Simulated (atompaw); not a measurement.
# Cutoff test, lanthanum, PAW (atompaw)

lanthanum, PAW, made with atompaw 4.2.0.5 (PBEsol, scalar-relativistic). Core [Kr] 4d10 5s2, reference 4f0 5p6 5d1.5 6s1.5 6p0. Waves: 6s (bound): rc 3.00 bohr; 6s channel at 0.05 Ry: rc 3.00 bohr; 5p (bound): rc 2.70 bohr; 6p (bound, empty): rc 3.00 bohr; 5d (bound): rc 3.00 bohr; 5d channel at 0.85 Ry: rc 3.00 bohr; 4f (bound, empty): rc 1.75 bohr; 4f channel at 0.9 Ry: rc 1.75 bohr. Local part: ultrasoft scheme with l = 4 at 0.5 Ry, radius 2.30 bohr. Core correction: smooth core density matched at 1.80 bohr. Augmentation charge: sinc compensation charge, radius 2.20 bohr; PAW radius 3.00 bohr; waves and projectors: custom polynom2 7 10 vanderbiltortho.

The pseudo-atom Hamiltonian at the reference potential is diagonalised in spherical Bessel functions j_l(qr) that vanish at 20 bohr, with q² up to the cutoff. All-electron valence levels (Ry): 6s -0.2514, 5p -1.5899, 6p -0.0867, 5d -0.1915, 4f -0.2607.

Q: How do the lowest levels (Ry) of each channel move with the cutoff, and are there ghosts?

A:

| cutoff (Ry) | s #1 | s #2 | s #3 | p #1 | p #2 | d #1 | d #2 | f #1 | Σ f·Δε (mRy) |
| --- | --- | --- | --- | --- | --- | --- | --- | --- | --- |
| 8 | -3.1603 | -0.2510 | 0.0056 | -1.5505 | -0.0855 | -0.1755 | 0.0447 | 0.0905 | 261.1 |
| 10 | -3.2194 | -0.2511 | 0.0055 | -1.5736 | -0.0862 | -0.1848 | 0.0439 | 0.0904 | 108.4 |
| 15 | -3.2970 | -0.2513 | 0.0055 | -1.5843 | -0.0864 | -0.1892 | 0.0436 | 0.0064 | 37.2 |
| 18 | -3.3090 | -0.2514 | 0.0055 | -1.5856 | -0.0865 | -0.1899 | 0.0435 | -0.1555 | 28.5 |
| 25 | -3.3096 | -0.2514 | 0.0055 | -1.5887 | -0.0866 | -0.1910 | 0.0435 | -0.2516 | 8.1 |
| 30 | -3.3098 | -0.2514 | 0.0055 | -1.5889 | -0.0866 | -0.1910 | 0.0434 | -0.2543 | 6.8 |
| 35 | -3.3101 | -0.2514 | 0.0055 | -1.5895 | -0.0866 | -0.1913 | 0.0434 | -0.2548 | 2.9 |
| 45 | -3.3102 | -0.2514 | 0.0055 | -1.5896 | -0.0866 | -0.1913 | 0.0434 | -0.2564 | 1.9 |
| 50 | -3.3103 | -0.2514 | 0.0055 | -1.5897 | -0.0866 | -0.1914 | 0.0434 | -0.2564 | 1.2 |
| 60 | -3.3103 | -0.2514 | 0.0055 | -1.5898 | -0.0866 | -0.1914 | 0.0434 | -0.2567 | 0.8 |
| 70 | -3.3103 | -0.2514 | 0.0055 | -1.5898 | -0.0866 | -0.1914 | 0.0434 | -0.2574 | 0.4 |
| 400 | -3.3104 | -0.2514 | 0.0055 | -1.5899 | -0.0866 | -0.1915 | 0.0434 | -0.2606 | 0.0 |

Result: ghost state, extra bound levels that the all-electron valence spectrum of the same l lacks: s at -45.0 eV (a true bound ghost makes a file unfit for plane-wave use); 10 mRy is reached at 25 Ry and 1 mRy at 55 Ry.

Cost: the atompaw run behind this took 10 s (wall time) on one thread (processor not recorded).
